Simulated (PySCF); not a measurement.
Nuclear repulsion and electron count by hand

System: FLi, charge +1, doublet, at a GFN2-xTB geometry (such geometries of metal compounds can be far from the true shape) (a state made from the parent by changing its charge; the spin is typed, not shown lowest). Level: PySCF with REVPBE/def2-SVP. Sums are taken with unrounded values, so a last digit can differ.

Coordinates (Å):

```
atom        x        y         z
----  -------  -------  --------
Li1   0.00000  0.00000  -1.65974
F2    0.00000  0.00000   0.55325
```

### Question
Work out the nuclear repulsion energy and the numbers of alpha and beta electrons.

### Answer
In atomic units each pair adds Z_i Z_j / r_ij, with r in bohr (1 bohr = 0.529177 Å).
| pair | r (Å) | r (bohr) | Z_i Z_j | term (Eh) |
|---|---|---|---|---|
| Li1-F2 | 2.2130 | 4.1820 | 27 | 6.4563 |
The sum is 6.4563 Eh; PySCF gives 6.4563 Eh. The atomic numbers add up to 12, so at charge +1 there are 11 electrons; multiplicity 2 means 1 unpaired, so 6 alpha and 5 beta.
